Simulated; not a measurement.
Consider the ligand exchange at the Si–N bond: `[SiH3]N[SiH2]Cl` + `CCO` → `CCO[SiH2]Cl` + `N[SiH3]`.

Computed with an electronic-structure code on PBE0-D4/def2-TZVP structures; ΔE is electronic, products minus reactants. CCSD(T)/CBS is the MP2 limit (def2-TZVPP, def2-QZVPP) plus CCSD(T) − MP2 in def2-TZVPP, frozen cores. This one scheme is used for every species. Functionals use def2-TZVPP. HSE06 is defined as in plane-wave codes. One conformer a species, not always the lowest.

`[SiH3]N[SiH2]Cl`:

```xyz
10

Si   -0.986    1.196    0.281
N    -0.328   -0.401    0.423
Si    1.127   -0.991   -0.252
Cl    0.919   -1.624   -2.207
H     0.096    2.053   -0.264
H    -2.162    1.243   -0.628
H    -1.418    1.701    1.611
H    -0.949   -1.107    0.795
H     2.120    0.102   -0.271
H     1.581   -2.173    0.513
```

`CCO`:

```xyz
9

C     0.312    0.640    0.572
C     0.120   -0.612   -0.256
O    -1.215   -0.788   -0.685
H     1.343    0.716    0.927
H    -0.354    0.633    1.438
H     0.098    1.537   -0.016
H     0.354   -1.499    0.338
H     0.808   -0.608   -1.114
H    -1.467   -0.020   -1.205
```

`CCO[SiH2]Cl`:

```xyz
12

C     1.094    0.781    1.398
C     0.147    0.657    0.232
O    -0.113   -0.718   -0.014
Si   -0.896   -1.284   -1.321
Cl   -2.836   -0.600   -1.378
H     2.041    0.282    1.181
H     1.297    1.833    1.609
H     0.662    0.326    2.291
H     0.579    1.119   -0.665
H    -0.797    1.169    0.446
H    -0.260   -0.811   -2.575
H    -0.920   -2.753   -1.203
```

`N[SiH3]`:

Z-matrix (Å, degrees):
```
Si
N 1 1.720
H 1 1.486 2 107.9
H 1 1.494 2 116.0 3 -120.3
H 1 1.486 2 107.9 3 119.4
H 2 1.007 1 119.6 3 -168.6
H 2 1.007 1 119.6 3 49.2
```

```json
{"level": "PBE0-D4", "ΔE (kJ/mol)": "-30.5"}
{"level": "r2SCANh-D4", "ΔE (kJ/mol)": "-35.4"}
{"level": "r2SCAN0-D4", "ΔE (kJ/mol)": "-34.9"}
{"level": "BHLYP-D4", "ΔE (kJ/mol)": "-36.8"}
{"level": "B2PLYP", "ΔE (kJ/mol)": "-37.6"}
{"level": "HSE06", "ΔE (kJ/mol)": "-31.3"}
{"level": "HF/def2-TZVPP", "ΔE (kJ/mol)": "-41.6"}
{"level": "CCSD/CBS(def2)", "ΔE (kJ/mol)": "-34.8"}
```

**Question.** What does CCSD(T)/CBS give? (An estimate is asked.)

**Answer.** Computed: -33.9 kJ/mol. The listed levels differ from it by 3.4, -1.5, -1.0, -2.9, -3.7, 2.6, -7.7, -0.9 kJ/mol.

Largest T1 diagnostic among the species: 0.010.

Leaving LDA and LC-ωPBE aside and taking each functional with its dispersion term where it has one, the values, not all of them listed here, spread over 9.5 kJ/mol, from B97M-V to revPBE-D4. At CCSD(T), def2-SVP lies +5.3 kJ/mol from the extrapolated value and def2-TZVPP −0.0 kJ/mol. In def2-TZVPP, CCSD(T) changes the Hartree–Fock value by +7.7 kJ/mol (the triples alone add +0.9 kJ/mol) and MP2 changes it by +6.9 kJ/mol.

CCSD(T)/CBS has its own doubt, a few kJ/mol and more with outer-core shells, so smaller differences from it don't rank the levels.

Wall times of runs on species here (7 to 12 atoms): LC-wPBE/def2-TZVPP single point, 0.7 s on 4 threads; CCSD(T)/def2-SVP single point (4 runs), 0.3 to 10 s each on 2 to 4 threads; BHLYP-D4/def2-TZVPP single point (4 runs), 0.7 to 6.5 s each on 2 to 4 threads; B97M-V/def2-TZVPP single point (4 runs), 2 to 19 s each on 2 to 4 threads; PBE0-D4/def2-TZVP relaxation (4 runs), 4 to 99 s each on 2 to 4 threads; PBE0-D4/def2-TZVP vibrational analysis (4 runs), 15 s to 5.1 min each on 2 to 4 threads. They ran on Arm Neoverse N1 or Arm Neoverse V2 (where recorded). Some hosts were shared, and the program was a development build.
